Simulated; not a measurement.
Fr22+, configuration [Kr] 4d10 4f14 5s2 5p3.

Method: Dirac Kohn-Sham, BLYP, spin-unpolarised, spherical densities, finite nucleus; open shells fill j = l - 1/2 first; Fermi nuclear charge, rms radius 5.6951 fm; computed with a radial shooting solver on a logarithmic mesh with Libxc functionals.

Energy parts (hartree):
| part | energy |
|---|---|
| total | -24135.1522 |
| kinetic | 28767.3542 |
| electron-nucleus | -60339.1302 |
| Hartree | 7850.8182 |
| exchange-correlation | -414.1944 |

Orbitals (lengths in bohr, moments of r in powers of bohr; r(max) is where P^2 peaks):
orbital,occ.,eigenvalue (hartree),<r^2>,r(max),<1/r>,<r^4>,small-component weight
1s1/2,2,-3735.476,0.0003058,0.008954,111.3,2.627e-07,1.12e-01
2s1/2,2,-698.7103,0.004544,0.05277,27.83,0.00003661,2.61e-02
2p1/2,2,-673.7597,0.003163,0.03815,27.80,0.00002123,2.62e-02
2p3/2,4,-566.7894,0.004334,0.04645,21.37,0.00003688,2.26e-02
3s1/2,2,-186.5993,0.02935,0.1485,10.18,0.001306,8.89e-03
3p1/2,2,-175.1812,0.02649,0.1379,10.10,0.001117,8.85e-03
3p3/2,4,-150.8642,0.03268,0.1545,8.408,0.001672,7.80e-03
3d3/2,4,-132.2616,0.02469,0.1193,8.312,0.001074,7.69e-03
3d5/2,6,-127.1845,0.02635,0.1238,7.952,0.001208,7.42e-03
4s1/2,2,-59.13835,0.1372,0.3314,4.369,0.02696,3.17e-03
4p1/2,2,-54.05462,0.1375,0.3278,4.264,0.02773,3.08e-03
4p3/2,4,-47.82840,0.1657,0.3604,3.684,0.03996,2.68e-03
4d3/2,4,-39.57292,0.1667,0.3489,3.505,0.04273,2.48e-03
4d5/2,6,-38.40126,0.1756,0.3585,3.381,0.04730,2.39e-03
4f5/2,6,-27.58861,0.1714,0.3084,3.109,0.05175,2.06e-03
4f7/2,8,-27.29307,0.1758,0.3126,3.064,0.05422,2.02e-03
5s1/2,2,-25.26297,0.5454,0.6802,2.040,0.4059,1.12e-03
5p1/2,2,-23.22463,0.5807,0.6979,1.956,0.4644,1.05e-03
5p3/2,1,-21.50998,0.6724,0.7559,1.766,0.6193,9.53e-04

The highest occupied level is 5p3/2 at -585.32 eV. Summed over all electrons, <r^2> = 8.824 bohr^2, which gives a Langevin (diamagnetic) susceptibility term of -6.99 x 10^-6 cm^3/mol. For comparison, the ionisation energy in NIST's Atomic Spectra Database is 620 eV (theoretical). In exact Kohn-Sham theory the highest level is minus the ionisation energy, but local and semilocal functionals leave it too shallow, through self-interaction and a potential that decays too fast; potentials with the right tail come closer. The electron density at the nucleus is 4.089e+06 e/bohr^3. The density falls to 0.001 e/bohr^3 at r = 1.62 bohr.

Beside tabulated values, note that spin-unpolarised runs miss the spin-polarisation part of the exchange energy of open shells.

Run time: the run behind this took 0.17 s on one thread (processor not recorded).
